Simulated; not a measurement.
`[F][GaH][SeH]` + `CC(C)N` → `CC(C)[NH][GaH][F]` + H₂Se  (ligand exchange at a Ga–Se bond)

Computed with an electronic-structure code on PBE0-D4/def2-TZVP structures; ΔE is electronic, products minus reactants. CBS: MP2 limit from def2 TZ/QZ plus the TZ coupled-cluster correction, frozen cores. DFT in def2-TZVPP. B3LYP here is the variant with VWN-RPA as its local correlation; programs differ in this. For Ga, Se outer-core shells are correlated without core-valence functions, which leaves a few kJ/mol of doubt a bond. Scalar relativity is left out up to krypton. One conformer a species, not always the lowest.

CCSD(T)/CBS gives +0.57 eV.

Question: Another level gave +0.60 eV. Which?
A. r2SCAN/def2-TZVPP
B. HF/def2-TZVPP
C. B3LYP-D4/def2-TZVPP
D. SCS-MP2/def2-TZVPP

Answer: C. B3LYP-D4 0.60, r2SCAN 0.65, SCS-MP2/def2-TZVPP 0.56, HF/def2-TZVPP 0.75 eV.

Largest T1 diagnostic among the species: 0.013.

The D4 term adds −0.07 eV with B3LYP and −0.04 eV with PBE0; it sums over pairs of atoms, weighted by their polarisabilities, and B3LYP, whose exchange is more repulsive, gets the larger term. In def2-TZVPP, CCSD(T) changes the Hartree–Fock value by −0.19 eV (the triples alone add −0.02 eV) and MP2 changes it by −0.19 eV.

CCSD(T)/CBS has its own doubt, a few kJ/mol and more with outer-core shells, so smaller differences from it don't rank the levels.

Wall times of runs on species here (3 to 15 atoms): PBE0-D4/def2-TZVPP single point (4 runs), 0.56 to 12 s each on 2 to 4 threads, plus one NVIDIA H100 GPU for one of the runs; PBE0-D4/def2-TZVP vibrational analysis (3 runs), 4.5 s to 1.7 min each on 2 to 4 threads. They ran on AMD EPYC 7R13 or Arm Neoverse V2 (where recorded). Some hosts and some GPUs were shared, so the times are rough. The program was a development build.
